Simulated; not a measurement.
The astatine ion At+, configuration [Hg] 6p4 (the NIST ground configuration).

Calculated with a radial shooting solver on a logarithmic mesh with Libxc functionals: scalar-relativistic Kohn-Sham, PBEsol, spin-polarised, spherical densities, point nucleus; open shells are filled with parallel spins first (spin-orbit coupling, left out, can overturn this in heavy ions); hard spherical wall at 15 bohr.

Energy parts (hartree):
part                       energy
total                 -22861.6302
kinetic                26134.5457
electron-nucleus      -57281.4941
Hartree                 8690.2885
exchange-correlation    -404.9703

Orbitals (lengths in bohr, moments of r in powers of bohr; <r^-3> diverges for s and p1/2; r(max) is where P^2 peaks):
\begin{tabular}{lrrrrr}
orbital & occ. & eigenvalue (hartree) & <r^-3> & r(max) & <r> \\ \hline
1s up & 1 & -3525.055 & - & 0.009294 & 0.01528 \\
1s down & 1 & -3525.053 & - & 0.009294 & 0.01528 \\
2s up & 1 & -639.3316 & - & 0.05431 & 0.06429 \\
2s down & 1 & -639.3310 & - & 0.05431 & 0.06429 \\
2p up & 3 & -543.6726 & 34180 & 0.04556 & 0.05884 \\
2p down & 3 & -543.6715 & 34180 & 0.04556 & 0.05884 \\
3s up & 1 & -156.2318 & - & 0.1533 & 0.1659 \\
3s down & 1 & -156.2309 & - & 0.1533 & 0.1659 \\
3p up & 3 & -129.1049 & 8039 & 0.1542 & 0.1685 \\
3p down & 3 & -129.1039 & 8039 & 0.1542 & 0.1685 \\
3d up & 5 & -102.7428 & 952.3 & 0.1257 & 0.1528 \\
3d down & 5 & -102.7419 & 952.3 & 0.1257 & 0.1528 \\
4s up & 1 & -37.03522 & - & 0.3434 & 0.3633 \\
4s down & 1 & -37.03377 & - & 0.3434 & 0.3633 \\
4p up & 3 & -28.15424 & 2019 & 0.3637 & 0.3886 \\
4p down & 3 & -28.15268 & 2019 & 0.3637 & 0.3885 \\
4d up & 5 & -18.28215 & 213.6 & 0.3685 & 0.4065 \\
4d down & 5 & -18.28040 & 213.7 & 0.3685 & 0.4065 \\
4f up & 7 & -7.47934 & 45.00 & 0.3274 & 0.4178 \\
4f down & 7 & -7.47740 & 45.00 & 0.3274 & 0.4178 \\
5s up & 1 & -7.18550 & - & 0.7356 & 0.7882 \\
5s down & 1 & -7.18144 & - & 0.7356 & 0.7882 \\
5p up & 3 & -4.62221 & 410.7 & 0.8194 & 0.8951 \\
5p down & 3 & -4.61811 & 410.8 & 0.8195 & 0.8946 \\
5d up & 5 & -1.78703 & 30.90 & 0.9653 & 1.124 \\
5d down & 5 & -1.77777 & 31.13 & 0.9647 & 1.118 \\
6s up & 1 & -1.04506 & - & 1.709 & 1.925 \\
6s down & 1 & -1.00199 & - & 1.695 & 1.912 \\
6p up & 3 & -0.55415 & 45.67 & 2.125 & 2.460 \\
6p down & 1 & -0.50426 & 45.85 & 2.113 & 2.479 \\
7s up & 0 & -0.20358 & - & 4.429 & 4.940 \\
7s down & 0 & -0.18550 & - & 4.559 & 5.126 \\
6d up & 0 & -0.14432 & 1.394 & 3.531 & 4.435 \\
\end{tabular}

The highest occupied level is 6p down at -13.722 eV. The pressure on the wall is 1.23e-08 GPa. Summed over all electrons, <r^2> = 63.70 bohr^2, which gives a Langevin (diamagnetic) susceptibility term of -50.4 x 10^-6 cm^3/mol. The density falls to 0.001 e/bohr^3 at r = 4.30 bohr.

The run behind this needed 0.44 s of wall time on one thread (processor not recorded).
